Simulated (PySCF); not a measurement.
Ranking problems on computed properties.

All species are isolated and taken at one optimised geometry (atoms past krypton carry core potentials, spin–orbit coupling is left out). Electronic properties by PySCF.

Dipoles, sizes and rotational constants follow the conformer. The torsions of the flexible species, by atom-mapped SMILES:
- `[CH3:1]/[N:2]=[CH:3]/[SiH:4]([SiH3:5])[SiH3:6]`: N2–C3–Si4–Si5 -8°
- `[F:1][C:2]1=[C:3]([C:4]([F:5])([F:6])[F:7])[CH2:8][CH2:9]1`: C2–C3–C4–F5 -120°
- `[F:1][B:2]([F:3])[BH2-:4][PH3+:5]`: F1–B2–B4–P5 -179°
- `[CH3:1][O:2][B:3]([O:4][CH3:5])[SiH2:6][SiH3:7]`: C1–O2–B3–O4 0°, O2–B3–O4–C5 -179°, O2–B3–Si6–Si7 -1°
- `[SiH3:1][NH:2][SiH:3]1[CH2:4][SiH2:5][CH2:6]1`: Si1–N2–Si3–C4 -28°
- `[CH2:1]=[N:2][CH2:3][CH3:4]`: C1–N2–C3–C4 -122°

(1) Rank by lowest triplet excitation (Tamm–Dancoff), highest first (TDA CAM-B3LYP/def2-SVPD at PBE0-D3(BJ)/def2-SVP geometries).
A. `[SiH3][SiH](/C=N/C)[SiH3]`
B. `C[C@@H]1CN1`
C. `FC1=C(C(F)(F)F)CC1`
D. `[H][Sn]([CH3])([CH3])[Br]`

(2) By how much do the two ends of that ranking differ?

(3) Rank by HOMO–LUMO gap, lowest first (CAM-B3LYP/def2-SVPD at PBE0-D3(BJ)/def2-SVP geometries).
A. `C/N=C/[SiH]([SiH3])[SiH3]`
B. `[H][Sn]([CH3])([CH3])[Br]`
C. `FC1=C(C(F)(F)F)CC1`
D. `[F][Sc]([F])[F]`
E. `FB(F)[BH2-][PH3+]`

(4) Rank by static isotropic polarisability, highest first (CAM-B3LYP/def2-SVPD at PBE0-D3(BJ)/def2-SVP geometries).
A. `C/N=C/[SiH]([SiH3])[SiH3]`
B. `C1CC(=C1C(F)(F)F)F`
C. `C1CNC1`
D. `[F][Sc]([F])[F]`
E. `FB(F)[BH2-][PH3+]`
F. `COB(OC)[SiH2][SiH3]`
G. `[H][Sn]([CH3])([CH3])[Br]`

(5) Rank by electronic spatial extent ⟨r²⟩ about the centre of nuclear charge, highest first (CAM-B3LYP/def2-SVPD at PBE0-D3(BJ)/def2-SVP geometries).
A. `C1CNC1`
B. `[F][Sc]([F])[F]`
C. `FC1=C(C(F)(F)F)CC1`
D. `FB(F)[BH2-][PH3+]`
E. `C[C@@H]1CN1`
F. `C/N=C/[SiH]([SiH3])[SiH3]`
G. `COB(OC)[SiH2][SiH3]`

(6) Rank by lowest singlet excitation, highest first (TDDFT CAM-B3LYP/def2-SVPD at PBE0-D3(BJ)/def2-SVP geometries).
A. `C1CNC1`
B. `[F][Sc]([F])[F]`
C. `C(/[SiH]([SiH3])[SiH3])=N\C`
D. `[H][Sn]([CH3])([CH3])[Br]`
E. `C1N[C@@H]1C`
F. `COB(OC)[SiH2][SiH3]`

(7) Give the two extremes of that set as wavelengths.

(8) Rank by smallest rotational constant, highest first (PBE0-D3(BJ)/def2-SVP).
A. `FB(F)[BH2-][PH3+]`
B. `C1[C@@H](C)N1`
C. `COB(OC)[SiH2][SiH3]`
D. `[SiH3]N[SiH]1C[SiH2]C1`
E. `C=NCC`

Answers

(1) B (6.60 eV), D (5.57 eV), C (4.30 eV), A (3.65 eV).

(2) By 2.95 eV, between `C[C@@H]1CN1` and `C/N=C/[SiH]([SiH3])[SiH3]`.

(3) A (8.71 eV), B (9.39 eV), C (10.02 eV), E (10.23 eV), D (11.12 eV).

(4) A (125.4 au), F (108.2 au), G (88.4 au), B (59.9 au), E (58.0 au), C (43.8 au), D (26.9 au).

(5) G (1618 bohr²), F (1563 bohr²), C (1116 bohr²), D (679 bohr²), B (397 bohr²), E (280 bohr²), A (249 bohr²).

(6) B (7.11 eV), E (6.84 eV), F (6.33 eV), A (6.09 eV), D (5.98 eV), C (4.45 eV).

(7) `C/N=C/[SiH]([SiH3])[SiH3]`: 278 nm; `[F][Sc]([F])[F]`: 174 nm.

(8) B (5.851 GHz), E (4.457 GHz), A (1.622 GHz), D (1.034 GHz), C (0.719 GHz).

Wall-clock times: PBE0-D3(BJ)/def2-SVP geometry optimisation (5 runs, 10 to 18 atoms), 9.1 s to 4.3 min each; TDDFT CAM-B3LYP/def2-SVPD (8 runs, 4 to 18 atoms), 8.3 s to 3.9 min each. They ran on one thread of Arm Neoverse N1 or Arm Neoverse V2 (where recorded). The times give a sense of scale, and aren't a controlled comparison. Some hosts were shared with other jobs, which can slow a run.
